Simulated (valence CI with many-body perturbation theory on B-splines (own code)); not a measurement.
**Which ion has this spectrum?**

A relativistic CI+MBPT calculation for an atom or ion with 72 electrons gives these levels (eV):

| J | Parity | E | g |
| --- | --- | --- | --- |
| 0 | even | 0.000 |  |
| 1 | even | 15.183 | 1.50 |
| 4 | even | 18.530 | 1.07 |
| 2 | even | 18.955 | 1.21 |
| 3 | even | 19.796 | 1.12 |
| 0 | even | 32.726 |  |
| 2 | even | 32.824 | 1.29 |
| 4 | even | 33.649 | 1.15 |
| 3 | even | 33.895 | 1.18 |
| 5 | even | 35.178 | 1.09 |
| 1 | even | 36.079 | 1.07 |
| 6 | even | 36.169 | 1.08 |
| 3 | even | 36.998 | 1.07 |
| 4 | even | 37.334 | 1.04 |

The energies are calculated, and their last digits are not significant.

Problem. Which is it?
A. Cm24+
B. Md29+
C. Es27+
D. No30+

Solution. C. Es27+, ground level (5d3/2^4) J=0.

The run behind this took 3.2 min on one thread of Intel Xeon at 2.3 GHz. The host was shared, so the time is rough.
